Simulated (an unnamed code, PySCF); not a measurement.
Energy difference R1 → P1 + P2, each structure at its B3LYP-D3(BJ)/def2-TZVP stationary point, reached from a drawn start (curvature not checked).
R1, F4Ta (SMILES [F][Ta]([F])([F])[F]) (charge 0, multiplicity 2):
```json
[
 {"atom": "Ta", "x (Å)": "-0.0001", "y (Å)": "-0.0001", "z (Å)": "0.0005"},
 {"atom": "F", "x (Å)": "1.2491", "y (Å)": "0.6167", "z (Å)": "1.2555"},
 {"atom": "F", "x (Å)": "1.2490", "y (Å)": "-0.6247", "z (Å)": "-1.2506"},
 {"atom": "F", "x (Å)": "-1.2437", "y (Å)": "0.6404", "z (Å)": "-1.2480"},
 {"atom": "F", "x (Å)": "-1.2542", "y (Å)": "-0.6322", "z (Å)": "1.2428"}
]
```
P1, F3Ta (SMILES [F][Ta]([F])[F]) (charge 0, multiplicity 3):
```tsv
atom	x (Å)	y (Å)	z (Å)
Ta	0.1268	-0.0314	-0.0007
F	1.9996	0.0303	-0.0127
F	-1.0293	1.4767	0.0013
F	-1.0970	-1.4756	0.0122
```
P2: F atom, charge 0, multiplicity 2.

P less R. No zero-point or thermal terms; open shells are unrestricted; no spin–orbit coupling. The spin states of the d-block species are the ones drawn and need not be the lowest.

Cores are frozen in the correlated methods. CBS: X⁻³ extrapolation of the correlation energy, Hartree–Fock from the larger set.

Run with the unnamed code with Gaussian orbitals; PySCF for M06-2X. Each number belongs to the level named beside it. Elements past Kr take the def2 small-core potentials, without spin–orbit coupling.

### Question
Estimate the reaction energy that MP2/CBS(def2-TZVPP, def2-QZVPP) + ΔCCSD(T)/def2-TZVPP returns for this input.

### Answer
6.38 eV

### Question
What is the computed reaction energy (SCS-MP2/def2-SVP)?

### Answer
6.21 eV

### Question
Estimate the reaction energy that M06-2X/def2-TZVPP returns for this input.

### Answer
6.20 eV
